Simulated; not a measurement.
Fl VII, 108 electrons, occupied as [Rn] 5f14 6d7 7p1 (not the ground configuration).

Method: scalar-relativistic Kohn-Sham, BLYP, spin-polarised, spherical densities, finite nucleus; open shells are filled with parallel spins first (spin-orbit coupling, left out, can overturn this in heavy ions); Fermi nuclear charge, rms radius 6.1 fm (estimated from 0.836 A^(1/3) + 0.57 fm); computed with a radial shooting solver on a logarithmic mesh with Libxc functionals.

Energy parts (hartree):
part                        energy
total                  -49222.6667
kinetic                 66220.5832
electron-nucleus      -131824.4164
Hartree                 17086.4512
exchange-correlation     -705.2847

Orbitals (lengths in bohr, moments of r in powers of bohr; r(90%) holds 90 % of the orbital's charge):
orbital  occ.  eigenvalue (hartree)  r(90%)
1s up       1             -7420.458  0.0181
1s down     1             -7420.457  0.0181
2s up       1             -1526.744  0.0631
2s down     1             -1526.738  0.0631
2p up       3             -1132.429  0.0669
2p down     3             -1132.422  0.0669
3s up       1             -413.1691   0.154
3s down     1             -413.1659   0.154
3p up       3             -308.2641   0.172
3p down     3             -308.2608   0.172
3d up       5             -246.9528   0.164
3d down     5             -246.9476   0.164
4s up       1             -121.1846   0.318
4s down     1             -121.1784   0.318
4p up       3             -87.27400   0.362
4p down     3             -87.26856   0.361
4d up       5             -63.97108   0.381
4d down     5             -63.96469   0.381
4f up       7             -42.66655   0.373
4f down     7             -42.66038   0.373
5s up       1             -34.16325   0.614
5s down     1             -34.14949   0.614
5p up       3             -22.81730   0.718
5p down     3             -22.80504   0.718
5d up       5             -14.26741   0.822
5d down     5             -14.25498   0.821
6s up       1              -8.82683    1.23
6s down     1              -8.78424    1.23
5f up       7              -6.48520    1.00
5f down     7              -6.46536   1.000
6p up       3              -5.66341    1.53
6p down     3              -5.59092    1.53
6d up       5              -3.29691    2.00
6d down     2              -3.20761    2.00
7p up       1              -2.14370    3.18
7p down     0              -2.08767    3.23

The highest occupied level is 7p up at -58.333 eV. The density falls to 0.001 e/bohr^3 at r = 3.44 bohr. Spin moment in Bohr magnetons: 4. The spin density at the nucleus is -190.9 e/bohr^3 (1s -5.3, 2s -17.1, 3s 9.2, 4s 12.3, 5s -1.6, 6s -188.4).

The calculation behind this needed 0.28 s of wall time on one thread (processor not recorded).
